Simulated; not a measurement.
Results of a calculation; reference values are marked as such.
Question: Coulomb parameter of the 5d shell of the iridium ion Ir3+ in the model configuration [Xe] 4f14 5d5 6p1, as a second difference U = [E(n + 0.5) + E(n - 0.5) - 2 E(n)] / (0.5)^2 with all orbitals relaxed. "Bare": the charge of the atom changes with n. "Screened": the 6p shell takes up the change at fixed total charge, which measures U(5d,5d) + U(6p,6p) - 2 U(5d,6p). Code: a radial shooting solver on a logarithmic mesh with Libxc functionals. Model: scalar-relativistic Kohn-Sham, BLYP, spin-unpolarised, spherical densities, finite nucleus; Fermi nuclear charge, rms radius 5.4032 fm. Estimate both.

Answer: U(bare) = 13.230 eV, U(screened by 6p) = 2.326 eV, against the Slater integral F0(5d,5d) = 16.301 eV with frozen orbitals.

Run times: 5 timed runs behind this took 0.16 to 0.17 s of wall time each (median 0.16 s), on one thread (processor not recorded).
